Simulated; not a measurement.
Ionisation ladder of fermium, from Fm LXXXIX to Fm C. Each ion is in the ground configuration listed by NIST, and IE = E(next ion) - E(this ion), with E = 0 for the bare nucleus. Calculated with a radial shooting solver on a logarithmic mesh with Libxc functionals: non-relativistic Kohn-Sham, LDA (Slater exchange, Perdew-Wang correlation), spin-unpolarised, spherical densities, point nucleus; relativity is left out, which matters for an element this heavy.

| species | configuration | E (hartree) | IE, Delta-SCF (eV) | IE, NIST (eV) | kind | error (eV) |
|---|---|---|---|---|---|---|
| Fm LXXXIX | [Ne] 3s2 | -20063.9501 | 12682.6 | 14800 | theory | -2117.4 |
| Fm XC | [Ne] 3s1 | -19597.8729 | 12831.9 | 15000 | theory | -2168.1 |
| Fm XCI | [Ne] | -19126.3090 | 29676 | 30300 | theory | -623.8 |
| Fm XCII | [He] 2s2 2p5 | -18035.7275 | 30127 | 30800 | theory | -673.2 |
| Fm XCIII | [He] 2s2 2p4 | -16928.5889 | 30578 | 31300 | theory | -721.8 |
| Fm XCIV | [He] 2s2 2p3 | -15804.8605 | 31030 | 31800 | theory | -770.1 |
| Fm XCV | [He] 2s2 2p2 | -14664.5330 | 31481 | 38400 | theory | -6919.2 |
| Fm XCVI | [He] 2s2 2p1 | -13507.6357 | 31929 | 39100 | theory | -7171.1 |
| Fm XCVII | [He] 2s2 | -12334.2705 | 32553 | 40000 | theory | -7447.4 |
| Fm XCVIII | [He] 2s1 | -11137.9861 | 32896 | 40482 | theory | -7586.6 |
| Fm XCIX | [He] | -9929.0957 | 134394 | 158171 | theory | -23776.6 |
| Fm C | 1s1 | -4990.1930 | 135790 | 160808 | theory | -25017.9 |

Reference values: NIST Atomic Spectra Database (exp. = measured, semi-emp. = semi-empirical, theory = theoretical value adopted there). Errors are taken from the NIST values before rounding. The ionisation energy per charge of the ion left behind rises most, in proportion, at Fm XCIX ([He]), from 335.67 to 1357.5 eV. Relativity is left out here, which matters for elements this heavy. Spin polarisation and multiplet splitting are left out, so open shells lie too high by an amount that depends on their filling.

Beside tabulated values, note that spin-unpolarised runs miss the spin-polarisation part of the exchange energy of open shells.

Timing: 12 timed runs behind this needed 0.01 to 0.05 s of wall time each (median 0.03 s), on one thread (processor not recorded).
